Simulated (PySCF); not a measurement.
# Two-photon absorption: `C=CC(C)(C)CC`, C7H14

Geometry:
```json
{"atom": "C1", "x (Å)": "-1.825", "y (Å)": "1.169", "z (Å)": "1.095"}
{"atom": "C2", "x (Å)": "-0.956", "y (Å)": "0.163", "z (Å)": "0.986"}
{"atom": "C3", "x (Å)": "-0.254", "y (Å)": "-0.325", "z (Å)": "-0.259"}
{"atom": "C4", "x (Å)": "-0.625", "y (Å)": "0.492", "z (Å)": "-1.495"}
{"atom": "C5", "x (Å)": "-0.664", "y (Å)": "-1.788", "z (Å)": "-0.483"}
{"atom": "C6", "x (Å)": "1.271", "y (Å)": "-0.286", "z (Å)": "-0.014"}
{"atom": "C7", "x (Å)": "1.865", "y (Å)": "1.092", "z (Å)": "0.226"}
{"atom": "H8", "x (Å)": "-2.278", "y (Å)": "1.423", "z (Å)": "2.056"}
{"atom": "H9", "x (Å)": "-2.122", "y (Å)": "1.778", "z (Å)": "0.237"}
{"atom": "H10", "x (Å)": "-0.703", "y (Å)": "-0.405", "z (Å)": "1.892"}
{"atom": "H11", "x (Å)": "-1.699", "y (Å)": "0.405", "z (Å)": "-1.719"}
{"atom": "H12", "x (Å)": "-0.070", "y (Å)": "0.127", "z (Å)": "-2.373"}
{"atom": "H13", "x (Å)": "-0.394", "y (Å)": "1.560", "z (Å)": "-1.370"}
{"atom": "H14", "x (Å)": "-0.404", "y (Å)": "-2.412", "z (Å)": "0.387"}
{"atom": "H15", "x (Å)": "-0.148", "y (Å)": "-2.205", "z (Å)": "-1.362"}
{"atom": "H16", "x (Å)": "-1.749", "y (Å)": "-1.873", "z (Å)": "-0.648"}
{"atom": "H17", "x (Å)": "1.492", "y (Å)": "-0.935", "z (Å)": "0.852"}
{"atom": "H18", "x (Å)": "1.767", "y (Å)": "-0.763", "z (Å)": "-0.878"}
{"atom": "H19", "x (Å)": "2.935", "y (Å)": "1.020", "z (Å)": "0.475"}
{"atom": "H20", "x (Å)": "1.780", "y (Å)": "1.736", "z (Å)": "-0.662"}
{"atom": "H21", "x (Å)": "1.360", "y (Å)": "1.608", "z (Å)": "1.057"}
```

Computed, not measured: TDDFT CAM-B3LYP/aug-cc-pVDZ excited states, vertical, gas phase in PySCF 2.14.0. Geometry: PBE0-D3(BJ)/def2-SVP.

(1) Give the one- and two-photon strengths of the lowest singlets.

## Answers

(1) δ for parallel linear polarisation; σ at the peak of a Lorentzian of half width 0.1 eV, single beam; Ω is circular over linear.
| state | E (eV) | f | photon λ (nm) | δ (au) | σ (GM) | Ω | main |
| --- | --- | --- | --- | --- | --- | --- | --- |
| S1 | 6.62 | 0.039 | 375 | 44.1 | 0.71 | 1.26 | HOMO→LUMO 0.61, HOMO→LUMO+1 0.21 |
| S2 | 7.10 | 0.071 | 349 | 79.8 | 1.47 | 1.09 | HOMO→LUMO+3 0.28, HOMO→LUMO+1 0.20 |
| S3 | 7.12 | 0.260 | 348 | 119 | 2.21 | 0.42 | HOMO→LUMO+4 0.62, HOMO→LUMO+3 0.16 |
| S4 | 7.31 | 0.014 | 339 | 103 | 2.02 | 1.25 | HOMO→LUMO+1 0.44, HOMO→LUMO 0.27 |
| S5 | 7.48 | 0.027 | 332 | 358 | 7.33 | 0.14 | HOMO→LUMO+2 0.63, HOMO→LUMO+3 0.18 |
| S6 | 7.79 | 0.001 | 318 | 1.15 | 0.03 | 1.41 | HOMO−1→LUMO+4 0.26, HOMO−2→LUMO+4 0.24 |

Among these, the strongest one-photon state is S3, the strongest two-photon state S5, with a dipole change of 5.5 D (relaxed, norm of the difference vector).

Cost: the PySCF run behind this (21 atoms in its input) needed 2.2 min of wall time on one thread of Arm Neoverse V1. The host was shared, so the time is rough.
